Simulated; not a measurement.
Reactions of AlClH$_{5}$NSi (`[AlH2][NH][SiH2]Cl`).

Calculated with an electronic-structure code (gas phase, PBE0-D4/def2-TZVP geometries, no zero-point term in ΔE). CBS: MP2 limit from def2 TZ/QZ plus the TZ coupled-cluster correction, frozen cores. This one scheme is used for every species. Functionals use def2-TZVPP. Elements past krypton have def2 core potentials. For Br, Ga, Ge, In outer-core shells are correlated without core-valence functions, which leaves a few kJ/mol of doubt a bond. Scalar relativity is left out up to krypton. Each species was taken in one conformer, which may not be the lowest. Close contacts that the SMILES don't draw, and that count in the energies: Al···F 2.01 Å in `FC[SiH2][NH][AlH2]`.

```
                                                                                               reaction  PBE-D4 (eV)  CCSD/CBS(def2) (eV)  CCSD(T)/CBS(def2) (eV)
                      `[AlH2][NH][SiH2]Cl` + `C=C[Si](N)(O)O` → `O[SiH2][NH][AlH2]` + `C=C[Si](N)(O)Cl`         0.08                 0.10                    0.10
                        `[AlH2][NH][SiH2]Cl` + `[CH3][GaH][F]` → `F[SiH2][NH][AlH2]` + `[CH3][GaH][Cl]`        -0.66                -0.80                   -0.78
                            `[AlH2][NH][SiH2]Cl` + `C[SiH](S)CS` → `C[SiH](S)[SiH2]Cl` + `[AlH2][NH]CS`         1.19                 1.51                    1.49
                            `[AlH2][NH][SiH2]Cl` + `FC[SiH](F)F` → `FC[SiH2][NH][AlH2]` + `F[SiH](F)Cl`        -0.12                -0.17                   -0.19
                                           `[AlH2][NH][SiH2]Cl` + `NBO` → `NBO[SiH2]Cl` + `[NH2][AlH2]`        -0.30                -0.37                   -0.35
                         `[AlH2][NH][SiH2]Cl` + `[CH3][GeH2][F]` → `C[SiH](Cl)[NH][AlH2]` + `[F][GeH3]`        -0.13                -0.08                   -0.09
                                                `[AlH2][NH][SiH2]Cl` + HBr → `[AlH2][NH][SiH2]Br` + HCl         0.03                 0.02                    0.02
         `[AlH2][NH][SiH2]Cl` + `O[SiH]([SiH3])O[SiH3]` → `O[SiH]([SiH3])[O][AlH2]` + `[SiH3]N[SiH2]Cl`        -0.07                -0.08                   -0.08
                                 `[AlH2][NH][SiH2]Cl` + `O[SiH2]O` → `O[SiH2]O[SiH2]Cl` + `[NH2][AlH2]`        -0.46                -0.54                   -0.52
`[AlH2][NH][SiH2]Cl` + `C[O][In]([OH])[O][SiH3]` → `[CH3][AlH][NH][SiH2]Cl` + `[OH][In]([OH])[O][SiH3]`        -1.09                -1.12                   -1.13
```

Largest T1 diagnostic: 0.016, for `[OH][In]([OH])[O][SiH3]`.

Wall times of runs on species here (2 to 13 atoms): PBE-D4/def2-TZVPP single point (30 runs), 0.25 to 9 s each on 2 to 4 threads, plus one NVIDIA H100 GPU for 2 of the runs; PBE0-D4/def2-TZVPP single point (30 runs), 0.2 to 12 s each on 2 to 4 threads, plus one NVIDIA H100 GPU for 2 of the runs; CCSD(T)/def2-TZVPP single point (30 runs), 0.25 s to 5.3 min each on 2 to 4 threads, plus one NVIDIA H100 GPU for 4 of the runs; PBE0-D4/def2-TZVP vibrational analysis (22 runs), 1.5 s to 3.4 min each on 2 to 4 threads, plus one NVIDIA H100 GPU for one of the runs. They ran on various AMD EPYC and Arm Neoverse processors (where recorded). Some hosts and some GPUs were shared, so the times are rough. The program was a development build.
